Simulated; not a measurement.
ClCu, singlet, geometry from GFN2-xTB (such geometries of metal compounds can be far from the true shape).

The program was given this input:
Input:
```yaml
crystal:
  periodic: [false, false, false]
  atoms:
    - {symbol: Cu, position_ang: [-0.00000000, -0.00000000, -0.75781346]}
    - {symbol: Cl, position_ang: [0.00000000, 0.00000000, 1.29274060]}
basis:
  gaussian:
    orbitals: STO-3G
hamiltonian:
  xc: hf
```

### Question
Estimate the number of basis functions that the program with HF/STO-3G returns for this input.

### Answer
27

### Question
Estimate the total energy that HF/STO-3G returns for this input.

### Answer
-2074.962722 Ha
